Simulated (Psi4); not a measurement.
C3H5, charge +1, singlet, at a GFN2-xTB geometry (a state made from the parent by changing its charge), with bond 4-1 at 1.6 times its length. Base run: PBE/def2-SVP in Psi4 1.11.

Psi4 was given this input:
```
memory 2 GB

molecule {
1 1
C    -0.69578971    0.49112172   -0.86544132
C     0.08060792   -0.42817460   -0.19409622
C     0.62606567   -0.12076032    1.03333018
H    -1.39428241    0.12855742   -2.41258146
H    -0.89805254    1.47384322   -0.45108347
H     0.26404721   -1.40257071   -0.63580060
H     1.23943974   -0.83337271    1.57453633
H     0.46160994    0.84446042    1.50199580
}

set {
  basis def2-svp
}

energy('pbe')
print_variables()
```

Each row names what was changed in the base input (with any setting that the change needs).

| change | ΔE vs base (µEh) | SCF cycles | grid points | basis functions |
|---|---|---|---|---|
| base | 0.0 | 9 | 173032 | 67 |
| cholesky_tolerance = 1e-3 (with scf_type cd) | -1829 | 9 | 173032 | 67 |
| dft_pruning_scheme = robust | 0.0 | 9 | 119158 | 67 |
| dft_radial_points = 35 | 74.3 | 9 | 82174 | 67 |
| dft_pruning_scheme = treutler | 1.3 | 9 | 95926 | 67 |
| guess = core | 0.0 | 13 | 173032 | 67 |
| dft_nuclear_scheme = stratmann | -2.1 | 9 | 160963 | 67 |
| dft_spherical_points = 110 | -148 | 9 | 62940 | 67 |
| soscf = true | 0.0 | 7 | 173032 | 67 |
| df_basis_scf = cc-pvtz-jkfit | 30.9 | 9 | 173032 | 67 |
| dft_radial_points = 150 | 0.0 | 9 | 343676 | 67 |
| e_convergence = 1e-4 | 0.0 | 9 | 173032 | 67 |
| damping_percentage = 50 | -17.7 | 56 | 173032 | 67 |
